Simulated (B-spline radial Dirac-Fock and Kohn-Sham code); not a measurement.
# Magnetic form factor of the 4d shell of Am⁵²⁺

System: Am⁵²⁺, [Kr] 4d7.

Input file task.json (cfg lists n, l and occupation; rrms is the nuclear radius in fm):

```json
{"items": [{
  "Z": 95,
  "q": 52,
  "cfg": [[1, 0, 2], [2, 0, 2], [2, 1, 6], [3, 0, 2], [3, 1, 6], [3, 2, 10], [4, 0, 2], [4, 1, 6], [4, 2, 7]],
  "A": 243,
  "rrms": 5.9048,
  "do": ["scatter"],
  "s": [0.0, 0.05, 0.1, 0.15, 0.2, 0.25, 0.3, 0.35, 0.4, 0.45, 0.5, 0.6, 0.7, 0.8, 0.9, 1.0, 1.1, 1.2, 1.4, 1.6, 1.8, 2.0, 2.5, 3.0, 3.5, 4.0, 5.0, 6.0],
  "pz": [0, 0.1, 0.2, 0.3, 0.4, 0.5, 0.6, 0.8, 1.0, 1.2, 1.4, 1.6, 1.8, 2.0, 2.5, 3.0, 4.0, 5.0, 7.0, 10.0, 15.0, 20.0, 30.0, 40.0, 60.0, 100.0],
  "hv_scatter": [1000, 2000, 5000, 10000, 20000, 200000, 500000, 1000000]
}]}
```

Command: `python xray_run.py task.json out`

Calculated with a radial atomic solver, using relativistic Hartree-Fock (Dirac-Fock) wave functions, averaged over the configuration. ⟨j_K⟩ is the integral of the 4d radial density with the spherical Bessel function j_K(4πsr), s = sin θ/λ.

| s (Å⁻¹) | ⟨j0⟩ | ⟨j2⟩ | ⟨j4⟩ |
| --- | --- | --- | --- |
| 0 | 1.0000 | 0.0000 | 0.0000 |
| 0.05 | 0.9981 | 0.0008 | 0.0000 |
| 0.1 | 0.9925 | 0.0030 | 0.0000 |
| 0.15 | 0.9831 | 0.0067 | 0.0000 |
| 0.2 | 0.9702 | 0.0119 | 0.0000 |
| 0.25 | 0.9538 | 0.0183 | 0.0001 |
| 0.3 | 0.9341 | 0.0260 | 0.0002 |
| 0.35 | 0.9112 | 0.0349 | 0.0005 |
| 0.4 | 0.8854 | 0.0448 | 0.0008 |
| 0.45 | 0.8570 | 0.0556 | 0.0012 |
| 0.5 | 0.8261 | 0.0671 | 0.0018 |
| 0.6 | 0.7584 | 0.0917 | 0.0036 |
| 0.7 | 0.6845 | 0.1174 | 0.0063 |
| 0.8 | 0.6069 | 0.1429 | 0.0101 |
| 0.9 | 0.5282 | 0.1670 | 0.0152 |
| 1 | 0.4504 | 0.1885 | 0.0215 |
| 1.1 | 0.3757 | 0.2067 | 0.0291 |
| 1.2 | 0.3058 | 0.2207 | 0.0377 |
| 1.4 | 0.1852 | 0.2353 | 0.0576 |
| 1.6 | 0.0948 | 0.2315 | 0.0787 |

Radial moments of the shell: ⟨r²⟩ = 0.1024, ⟨r⁴⟩ = 0.01533, ⟨r⁶⟩ = 0.003009 in powers of bohr.
